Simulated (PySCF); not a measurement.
# Basis and Hamiltonian dependence of the excitation energy of Rn⁺

Rn⁺ [Xe] 4f14 5d10 6s2 6p5 (2P) → Rn⁺ [Xe] 4f14 5d10 6s2 6p4 6d1 (high-spin determinant). All values are computed (PySCF 2.14, energy differences of UHF-based or UKS calculations, no spin-orbit coupling). Values in eV.

```json
{"basis": "aug-cc-pwCVDZ-PP with ECP60MDF", "Hamiltonian": "ECP", "functions": "48", "UHF": "11.271", "r2SCAN": "11.582", "PBE0": "11.552", "MP2 (valence)": "11.813", "CCSD(T) (valence)": "11.632"}
{"basis": "aug-cc-pVTZ-PP with ECP60MDF", "Hamiltonian": "ECP", "functions": "55", "UHF": "10.858", "r2SCAN": "11.262", "PBE0": "11.221", "MP2 (valence)": "11.301", "CCSD(T) (valence)": "11.229"}
{"basis": "aug-cc-pVTZ-PP with one added diffuse shell each of d, f type with ECP60MDF", "Hamiltonian": "ECP", "functions": "67", "UHF": "10.804", "r2SCAN": "11.223", "PBE0": "11.176", "MP2 (valence)": "11.239", "CCSD(T) (valence)": "11.172"}
{"basis": "x2c-TZVPPall with one added diffuse shell each of s, p, d, f type", "Hamiltonian": "spin-free X2C", "functions": "99", "UHF": "10.907", "r2SCAN": "11.299", "PBE0": "11.259", "MP2 (valence)": "11.350", "CCSD(T) (valence)": "11.285"}
{"basis": "aug-cc-pwCVTZ-DK3", "Hamiltonian": "spin-free X2C", "functions": "125", "UHF": "10.916", "r2SCAN": "11.310", "PBE0": "11.273", "MP2 (valence)": "11.380", "CCSD(T) (valence)": "11.320"}
```

Frozen in the all-electron rows: valence: [Xe] 4f14 5d10; with a core potential, the same shells as far as they lie outside it.

At CCSD(T) (valence), aug-cc-pwCVDZ-PP with ECP60MDF lies more than 0.3 eV from the median of the rows with comparable relativity.

One determinant mixes LS terms of the configuration, so the numbers do not refer to single terms. Spin-orbit coupling is strong in these open shells (close to jj coupling), so the scalar numbers refer to model states.
